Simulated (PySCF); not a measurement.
**Stretching BkH**

Set-up: basis Bk cc-pVDZ-X2C, H cc-pVDZ-DK; spin-free X2C with a Gaussian nucleus; PySCF 2.14. Energies in eV from Bk (5f9 7s2) + H in their ground configurations at the same level. State: septet, about 8.6 electrons in the 5f shell (Mulliken), real f orbitals that mix terms.

All columns are PBE0. A positive dipole means Bk(−)H(+).

```csv
R (Å),E (eV),μ (D),Mulliken charge on Bk (basis-dependent),HOMO (eV),LUMO (eV),Mayer bond order,⟨S²⟩
1.713,-1.464,-1.45,0.19,-4.25,-1.49,0.95,12.01
1.793,-1.662,-1.64,0.18,-4.26,-1.59,0.95,12.01
1.873,-1.774,-1.86,0.17,-4.27,-1.68,0.94,12.01
1.932,-1.815,-2.04,0.17,-4.29,-1.75,0.94,12.01
1.992,-1.827,-2.23,0.17,-4.30,-1.81,0.94,12.01
2.052,-1.815,-2.42,0.17,-4.32,-1.86,0.94,12.01
2.131,-1.771,-2.69,0.18,-4.34,-1.93,0.94,12.01
2.231,-1.681,-3.02,0.18,-4.37,-2.01,0.93,12.01
2.351,-1.539,-3.39,0.20,-4.41,-2.10,0.92,12.01
2.510,-1.322,-3.83,0.21,-4.46,-2.20,0.90,12.01
```

A fit through these points gives, at Re = 1.990 Å, μ = -2.22 D and dμ/dR = -3.20 D/Å; the reduced mass is 1.004 u.

Question: How strong is the fundamental in the double-harmonic approximation, I = 42.26·(dμ/dR)²/μred km/mol?

Answer: I = 42.26·(-3.20)²/1.004 = 431 km/mol at PBE0.

These are scalar-relativistic numbers at best; spin–orbit coupling would shift them, the dissociation energy most. The state is the lowest single determinant that the PBE0 search found; with open d or f shells the true ground state can be another one.
